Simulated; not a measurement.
The numbers below are computed, except where a source is named.
All-electron atom: the ytterbium ion Yb+ in [Kr] 4d10 4f14 5s2 5p5.75 6s1 6p0.25 (fractional occupations, a model configuration). Level of theory: non-relativistic Kohn-Sham, LDA (Slater exchange, Perdew-Zunger correlation), spin-polarised, spherical densities, point nucleus; open shells are filled with parallel spins first (spin-orbit coupling, left out, can overturn this in heavy ions); relativity is left out, which matters for an element this heavy (a radial shooting solver on a logarithmic mesh with Libxc functionals).

Local quantities along the radius. ELF = 1/(1 + alpha^2) is the electron localisation function; alpha = (tau - tau_W)/tau_unif compares the Pauli kinetic energy density with that of the uniform gas (summed over spins); -r V(r) is the screened charge that the Kohn-Sham potential of spin up presents (atomic units); 4 pi r^2 rho is in e/bohr; s = |grad rho|/(2 (3 pi^2)^(1/3) rho^(4/3)) is the reduced gradient.

| r (bohr) | ELF | alpha | -r V(r) | 4 pi r^2 rho | s |
|---|---|---|---|---|---|
| 0.001154 | 0.999 | 0.02333 | 69.54 | 3.482 | 0.3816 |
| 0.001589 | 0.999 | 0.02532 | 69.37 | 6.214 | 0.3894 |
| 0.002171 | 0.999 | 0.02826 | 69.14 | 10.69 | 0.3999 |
| 0.00299 | 0.999 | 0.03299 | 68.81 | 18.08 | 0.4150 |
| 0.004084 | 0.998 | 0.04059 | 68.38 | 28.97 | 0.4359 |
| 0.005625 | 0.997 | 0.05439 | 67.77 | 44.34 | 0.4663 |
| 0.007684 | 0.994 | 0.08036 | 66.97 | 62.24 | 0.5085 |
| 0.01058 | 0.981 | 0.1382 | 65.89 | 79.47 | 0.5687 |
| 0.01446 | 0.929 | 0.2762 | 64.51 | 88.91 | 0.6422 |
| 0.01991 | 0.709 | 0.6407 | 62.67 | 87.18 | 0.6960 |
| 0.02742 | 0.376 | 1.287 | 60.34 | 81.30 | 0.5975 |
| 0.03746 | 0.372 | 1.300 | 57.49 | 88.54 | 0.3452 |
| 0.05158 | 0.639 | 0.7516 | 53.91 | 112.2 | 0.2816 |
| 0.07047 | 0.711 | 0.6382 | 49.73 | 122.3 | 0.3975 |
| 0.09705 | 0.452 | 1.100 | 44.74 | 104.2 | 0.4511 |
| 0.1326 | 0.418 | 1.181 | 39.27 | 100.4 | 0.2517 |
| 0.1826 | 0.701 | 0.6537 | 33.22 | 110.6 | 0.3080 |
| 0.2494 | 0.527 | 0.9471 | 27.16 | 78.34 | 0.5303 |
| 0.3435 | 0.293 | 1.554 | 20.96 | 55.34 | 0.2410 |
| 0.4693 | 0.690 | 0.6709 | 15.21 | 65.54 | 0.2423 |
| 0.6462 | 0.622 | 0.7794 | 10.31 | 45.21 | 0.5115 |
| 0.8829 | 0.321 | 1.455 | 6.909 | 20.82 | 0.6071 |
| 1.216 | 0.467 | 1.069 | 4.605 | 12.05 | 0.5431 |
| 1.661 | 0.567 | 0.8744 | 3.197 | 6.136 | 0.8643 |
| 2.287 | 0.204 | 1.978 | 2.356 | 1.829 | 1.458 |
| 3.125 | 0.198 | 2.013 | 1.950 | 0.6267 | 1.262 |
| 4.303 | 0.776 | 0.5365 | 1.746 | 0.3302 | 1.530 |
| 5.879 | 0.538 | 0.9274 | 1.528 | 0.09734 | 3.355 |
| 8.096 | 0.034 | 5.325 | 1.285 | 0.009866 | 9.576 |
| 11.06 | 0.000 | 55.44 | 1.110 | 0.0003259 | 36.79 |

On this mesh the ELF has minima near r = 0.032, 0.11, 0.29, 0.88, 2.7 bohr, which separate the shells, and maxima near 0.060 (0.71), 0.18 (0.70), 0.55 (0.72), 1.4 (0.57), 4.3 (0.78).

The calculation behind this took 0.34 s on one thread of Arm Neoverse N1. The host was shared with other jobs.
